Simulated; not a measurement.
Reaction (redistribution): `O[Si](O)(O)O[SiH2]F` + `CBC=O` → `O=CB[SiH2]F` + `CO[Si](O)(O)O`

Program: an electronic-structure code. Geometries: PBE0-D4/def2-TZVP. ΔE: electronic, gas phase. CCSD(T)/CBS adds triple-zeta CCSD(T) − MP2 to the extrapolated MP2 energy (def2 sets, frozen cores). DFT in def2-TZVPP. One conformer a species, not always the lowest. Close contacts that the SMILES don't draw, and that count in the energies: B···O 1.95 Å in `O=CB[SiH2]F`.

```tsv
level	ΔE (eV)
PBE-D4	2.35
HF/def2-SVP	2.93
```

(1) What does CCSD(T)/CBS give? (An estimate is asked.)

Largest T1 diagnostic among the species: 0.019.

## Answers

(1) The program gave: +2.71 eV. The listed levels differ from it by -0.36, 0.22 eV.

At CCSD(T), def2-SVP lies −0.23 eV from the extrapolated value and def2-TZVPP −0.03 eV. Leaving LDA and LC-ωPBE aside and taking each functional with its dispersion term where it has one, the values, not all of them listed here, spread over 0.54 eV, from revPBE-D4 to BHLYP-D4.

CCSD(T)/CBS has its own doubt, a few kJ/mol and more with outer-core shells, so smaller differences from it don't rank the levels.

Wall-clock times of runs on species here: PBE0-D4/def2-TZVP vibrational analysis (3 runs), 3.2 to 5.1 min each. They ran on 2 to 4 threads of various AMD EPYC and Arm Neoverse processors. Shared hosts; development build.
